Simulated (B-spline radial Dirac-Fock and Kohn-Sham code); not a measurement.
# Elastic scattering of 268 eV electrons by the free rutherfordium atom

These are calculated numbers from a radial atomic solver; the model is relativistic (Dirac) partial waves in the static field of the Dirac-Fock atom with Furness-McCarthy exchange, without polarisation or absorption potentials. Below a few hundred eV the neglected polarisation potential matters, most of all at small angles.

| θ (°) | dσ/dΩ (Å²/sr) | Sherman function |
| --- | --- | --- |
| 0 | 35.6 | 0.000 |
| 10 | 7.42 | -0.011 |
| 20 | 0.429 | -0.098 |
| 30 | 0.782 | 0.070 |
| 40 | 0.306 | 0.232 |
| 50 | 0.0192 | 0.345 |
| 60 | 0.153 | -0.365 |
| 70 | 0.207 | -0.298 |
| 80 | 0.129 | -0.171 |
| 90 | 0.106 | 0.183 |
| 100 | 0.0887 | 0.355 |
| 110 | 0.0231 | 0.557 |
| 120 | 0.0428 | -0.349 |
| 130 | 0.152 | -0.191 |
| 140 | 0.143 | -0.157 |
| 150 | 0.0215 | -0.251 |
| 160 | 0.0928 | 0.078 |
| 170 | 0.427 | 0.019 |
| 180 | 0.631 | 0.000 |

The total elastic cross section is 4.10 Å², the first transport cross section 1.45 Å² and the second, weighted with (3/2) sin²θ, 1.63 Å². The mean deflection is ⟨1 − cos θ⟩ = 0.354, and 14 % of the collisions scatter beyond 90°.

On this grid of angles the cross section has minima near 20°, 50°, 110°, 150°, from interference among the few low partial waves with large phase shifts.
